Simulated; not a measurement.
Values are calculated unless marked as measured or tabulated.
The polonium ion Po24+, 60 electrons, occupied as [Kr] 4d10 4f14 (the NIST ground configuration).

Code: a radial shooting solver on a logarithmic mesh with Libxc functionals. Model: Dirac Kohn-Sham, Wu-Cohen GGA, spin-unpolarised, spherical densities, finite nucleus; Fermi nuclear charge, rms radius 5.5628 fm.

Energy parts (eV):
| part | energy |
|---|---|
| total | -598651.09 |
| kinetic | 703057.23 |
| electron-nucleus | -1481768.28 |
| Hartree | 190471.49 |
| exchange-correlation | -10411.52 |

Orbitals (lengths in bohr, moments of r in powers of bohr; r(90%) holds 90 % of the orbital's charge):
orbital  occ.  eigenvalue (eV)      <r^2>  <1/r>  r(90%)
1s1/2       2        -93669.00  0.0003358  105.1  0.0285
2s1/2       2        -17403.88   0.005017  26.12   0.102
2p1/2       2        -16766.76   0.003514  26.09  0.0887
2p3/2       4        -14308.25   0.004690  20.53   0.101
3s1/2       2        -4681.831    0.03242  9.581   0.247
3p1/2       2        -4391.238    0.02936  9.498   0.239
3p3/2       4        -3837.525    0.03562  8.039   0.262
3d3/2       4        -3359.470    0.02703  7.942   0.236
3d5/2       6        -3242.249    0.02872  7.622   0.242
4s1/2       2        -1540.994     0.1524  4.106   0.526
4p1/2       2        -1413.071     0.1534  4.002   0.532
4p3/2       4        -1273.159     0.1819  3.505   0.578
4d3/2       4        -1063.997     0.1842  3.326   0.593
4d5/2       6        -1037.401     0.1933  3.217   0.606
4f5/2       6        -764.2815     0.1910  2.943   0.627
4f7/2       8        -757.7393     0.1953  2.903   0.633
5s1/2       0        -705.5381     0.5862  1.967    1.01
5p1/2       0        -653.6811     0.6218  1.892    1.05
5p3/2       0        -612.6297     0.7063  1.731    1.11
5d3/2       0        -529.6966     0.7950  1.608    1.19
5d5/2       0        -521.8927     0.8207  1.575    1.21
5f5/2       0        -421.9395     0.9826  1.407    1.34
5f7/2       0        -420.0130     0.9936  1.398    1.35

The highest occupied level is 4f7/2 at -757.74 eV. The electron density at the nucleus is 3.208e+06 e/bohr^3.

The calculation behind this took 0.18 s of wall time on one thread (processor not recorded).
